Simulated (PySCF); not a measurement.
# Electron correlation in Cm⁷⁹⁺ (curium, charge +79)

[Ne] 3s2 3p5, 2P determinant. Calculation: PySCF 2.14, in an uncontracted even-tempered set (16 s from 28 bohr⁻², ratio 2.5; 13 p from 37 bohr⁻², ratio 2.5; 4 d from 140 bohr⁻², ratio 2.7; 4 f from 220 bohr⁻², ratio 2.7); scalar relativity by spin-free X2C-1e. Frozen: 1s2; 15 electrons correlated; the 18 highest virtual orbitals of each spin left out.

MP2 pair energies summed by pair of shells (mhartree):

```json
{"pair": "2p-2p", "energy": "-207.66", "share (%)": "28.9"}
{"pair": "3p-3p", "energy": "-159.32", "share (%)": "22.2"}
{"pair": "2p-3p", "energy": "-123.61", "share (%)": "17.2"}
{"pair": "3s-3p", "energy": "-69.50", "share (%)": "9.7"}
{"pair": "2s-2p", "energy": "-65.95", "share (%)": "9.2"}
{"pair": "2p-3s", "energy": "-36.24", "share (%)": "5.0"}
{"pair": "2s-3p", "energy": "-21.81", "share (%)": "3.0"}
{"pair": "2s-2s", "energy": "-13.67", "share (%)": "1.9"}
{"pair": "3s-3s", "energy": "-12.21", "share (%)": "1.7"}
{"pair": "2s-3s", "energy": "-8.96", "share (%)": "1.2"}
```

Total MP2 correlation energy: -718.92 mhartree.

At this charge the one-electron X2C treatment keeps the bare 1/r₁₂, with no two-electron picture change or Breit term. The effect here is smaller than on the frozen 1s shell; and a scalar Hamiltonian misses the large spin-orbit splitting of the p shells, which matters for ns² → np² pairs.
